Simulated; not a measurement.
Results of a calculation; reference values are marked as such.
Exchange energies: the exact (Fock) value of the Kohn-Sham orbitals and density-functional approximations, as 100 (|E| - |E exact|)/|E exact|, negative where the magnitude is too small. Species: Mn13+ [Ne] 3s2; Bi4+ [Xe] 4f14 5d10 6s1; Co26+ 1s1. Code: a radial shooting solver on a logarithmic mesh with Libxc functionals. Model: non-relativistic Kohn-Sham, r2SCAN, spin-polarised, spherical densities, point nucleus; meta-GGA in the generalised Kohn-Sham scheme. Every spin shell is full or empty, so the densities are truly spherical. Functionals are evaluated on that one density, not self-consistently.

functional,Mn13+,Bi4+,Co26+
exact (hartree),-40.3169,-365.182,-8.43555
LDA,-7.89,-3.78,-14.22
PBE,-0.58,-0.38,-2.09
PBEsol,-3.48,-1.81,-6.33
RPBE,-0.02,-0.26,-0.41
OPTX,+0.09,+1.91,-0.61
WC,-1.60,-0.65,-4.04
EV93,+1.14,-0.54,+3.70
revTPSS,-0.60,-0.93,0.00
SCAN,+0.18,+0.03,0.00
r2SCAN,-0.12,-0.20,0.00
TASK,-3.15,-1.80,0.00
MVS,-0.42,+0.07,0.00

Run times: 3 timed runs behind this took 0.08 to 0.41 s of wall time each, on one thread (processor not recorded).
